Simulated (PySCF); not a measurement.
**CH9GePSi2**

The system: CH9GePSi2, a germylene (divalent Ge1, bonded to 1 C + 1 P); neutral, singlet. The structure, one conformer, was relaxed in the gas phase by PBE0-D3(BJ)/def2-SVP. No frequency run checks that it is a minimum.

The strong deshielding of the divalent centre rests on a low-lying excitation, and density functionals tend to overstate it.

SMILES: [SiH3][CH2][Ge][PH][SiH3]

Coordinates in Å:
```
Ge1     0.038   -1.865   -0.901
C2      0.691   -0.038   -1.389
Si3     2.134    0.489   -0.294
P4     -0.617   -1.338    1.286
Si5    -2.065    0.347    0.933
H6     -0.100    0.727   -1.299
H7      1.016   -0.067   -2.442
H8      3.015   -0.685    0.007
H9      1.617    1.025    1.000
H10     2.976    1.531   -0.961
H11    -1.559   -2.394    1.462
H12    -3.060    0.376    2.046
H13    -2.813    0.262   -0.362
H14    -1.280    1.617    0.928
```

Shieldings: GIAO PBE0/pcSseg-1. Shifts are against computed references at the same level: C TMS (σ 184.4 ppm), H TMS (σ 31.27 ppm), Si TMS (σ 352.0 ppm). Core levels by delta-SCF with SCAN, pcX-2 on the ionised atom and pcseg-1 elsewhere, spin-free X2C (2p3/2 is the spin-free 2p value less a third of a first-order spin-orbit splitting); from the vacuum level, for chosen atoms.

**Question.** Give the shieldings and core levels atom by atom.

**Answer.** 
```json
{"atoms": "Ge1", "bonded to": "1 C + 1 P", "σ (ppm)": "-192.1", "δ (ppm)": "-", "core level (eV)": "-"}
{"atoms": "C2", "bonded to": "1 Ge + 1 Si + 2 H", "σ (ppm)": "153.5", "δ (ppm)": "30.9", "core level (eV)": "1s 289.63"}
{"atoms": "Si3", "bonded to": "1 C + 3 H", "σ (ppm)": "442.1", "δ (ppm)": "-90.1", "core level (eV)": "2p3/2 106.54"}
{"atoms": "P4", "bonded to": "1 Ge + 1 Si + 1 H", "σ (ppm)": "415.3", "δ (ppm)": "-", "core level (eV)": "2p3/2 135.45"}
{"atoms": "Si5", "bonded to": "1 P + 3 H", "σ (ppm)": "445.7", "δ (ppm)": "-93.7", "core level (eV)": "2p3/2 106.73"}
{"atoms": "H6", "bonded to": "1 C", "σ (ppm)": "29.37", "δ (ppm)": "1.89", "core level (eV)": "-"}
{"atoms": "H7", "bonded to": "1 C", "σ (ppm)": "28.20", "δ (ppm)": "3.07", "core level (eV)": "-"}
{"atoms": "H8 H9 H10", "bonded to": "1 Si", "σ (ppm)": "27.45", "δ (ppm)": "3.82", "core level (eV)": "-"}
{"atoms": "H11", "bonded to": "1 P", "σ (ppm)": "27.13", "δ (ppm)": "4.14", "core level (eV)": "-"}
{"atoms": "H12 H13 H14", "bonded to": "1 Si", "σ (ppm)": "27.12", "δ (ppm)": "4.15", "core level (eV)": "-"}
```

Values are those of this one static structure, with the three H of a rotating XH3 group averaged; atoms that internal rotation interchanges would show their mean in an NMR spectrum.

**Question.** By CAM-B3LYP/def2-SVPD (TDDFT singlets, Tamm-Dancoff triplets, ionisation by delta-SCF), where does absorption start, and what does vertical ionisation take?

**Answer.** The lowest singlet lies at 2.54 eV (f 0.006), the strongest of the first 6 at 5.46 eV (f 0.265), the lowest triplet at 1.62 eV; vertical ionisation takes 8.13 eV.

Shieldings and excitations lack spin-orbit coupling, which matters at and next to atoms heavier than Zn.

The 3 runs behind this took 4.1 min in all, one thread each of Arm Neoverse V1 on a shared host, launched as `OMP_NUM_THREADS=1 python cluster_run.py task.json out`.
